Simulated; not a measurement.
Problem. Neutral bohrium: order these configurations by energy. Calculated with a radial shooting solver on a logarithmic mesh with Libxc functionals: scalar-relativistic Kohn-Sham, BLYP, spin-polarised, spherical densities, finite nucleus; Fermi nuclear charge, rms radius of each element as measured or else 0.836 A^(1/3) + 0.57 fm. Open shells are filled with parallel spins first. [Rn] 5f14 6d4 7s2 7p1; [Rn] 5f14 6d5 7s1 7p1; [Rn] 5f14 6d5 7s2; [Rn] 5f14 6d6 7s1.

Solution. From the lowest, in eV above it: [Rn] 5f14 6d5 7s2 0.000; [Rn] 5f14 6d6 7s1 3.266; [Rn] 5f14 6d4 7s2 7p1 4.482; [Rn] 5f14 6d5 7s1 7p1 4.782.

Timing: 4 timed runs behind this took 0.49 to 5.5 s of wall time each, on one thread (processor not recorded).
